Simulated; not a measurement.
Input:

```yaml
crystal:
  periodic: [false, false, false]
  atoms:
    - { symbol: F, position_ang: [-1.25268, -0.04733, -0.7205] }
    - { symbol: B, position_ang: [0.03933, 0.24859, -0.86137] }
    - { symbol: O, position_ang: [0.88296, 0.13839, 0.14388] }
    - { symbol: S, position_ang: [0.6031, -0.35118, 1.7194] }
    - { symbol: H, position_ang: [0.44259, 0.61368, -1.89519] }
    - { symbol: H, position_ang: [-0.71531, -0.60216, 1.61378] }
basis:
  gaussian: { orbitals: def2-SVP }
hamiltonian:
  xc: pbe
  dispersion: d4
relax:
  f_tol: 0.02
  max_steps: 50
output:
  orbitals: {}
```

Run as:

```bash
$ dft run input.yaml --threads 1 --pin off --max-ram 2048MiB --backend cpu --events-out ev --progress --plain --runs-dir out
```

Hardware: 1 thread of Intel(R) Xeon(R) Processor @ 2.50GHz (Skylake/Cascade Lake), with other jobs on the host.

Problem. Roughly how long does this run take, and how much memory?

Solution. 25 s, with a peak of 0.16 GiB, for 6 ionic steps.
